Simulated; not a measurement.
Two isomers of C2H9BGe: A = `[BH2][GeH]([CH3])[CH3]`, B = `CC[BH][GeH3]`.

Program: an electronic-structure code. Geometries: PBE0-D4/def2-TZVP. ΔE: electronic, gas phase. CBS: MP2 limit from def2 TZ/QZ plus the TZ coupled-cluster correction, frozen cores. DFT in def2-TZVPP. B3LYP here is the variant with VWN-RPA as its local correlation; programs differ in this. For Ge outer-core shells are correlated without core-valence functions, which leaves a few kJ/mol of doubt a bond. Scalar relativity is left out up to krypton. Each species was taken in one conformer, which may not be the lowest.

Task: Which is lower in electronic energy at CCSD(T)/CBS, and by how much? (An estimate is asked.)

Result: the program gave: A, by 11.2 kJ/mol.

Task: Give E(B) − E(A) in kJ/mol with B3LYP, PBE-D4, CCSD(T)/def2-TZVPP, HF/def2-TZVPP, CCSD/def2-TZVPP, PBE0-D4, MP2/def2-TZVPP. (Estimate.)

Result: the program gave: B3LYP 5.3, PBE-D4 -0.5, CCSD(T)/def2-TZVPP 13.9, HF/def2-TZVPP 10.6, CCSD/def2-TZVPP 13.7, PBE0-D4 1.5, MP2/def2-TZVPP 18.8. The order is the other way round with PBE-D4.

Largest T1 diagnostic: 0.011.

In def2-TZVPP, CCSD(T) changes the Hartree–Fock value by +3.3 kJ/mol (the triples alone add +0.1 kJ/mol) and MP2 changes it by +8.2 kJ/mol.

Wall times of runs on species here (13 atoms): PBE-D4/def2-TZVPP single point (2 runs), 2.3 to 3.4 s each; PBE0-D4/def2-TZVPP single point (2 runs), 2.9 to 3.5 s each; PBE0-D4/def2-TZVP relaxation (2 runs), 19 to 28 s each; CCSD(T)/def2-TZVPP single point (2 runs), 3.1 to 4.3 min each. They ran on 4 threads of Arm Neoverse V1 or Arm Neoverse V2. The hosts were shared, and the program was a development build.
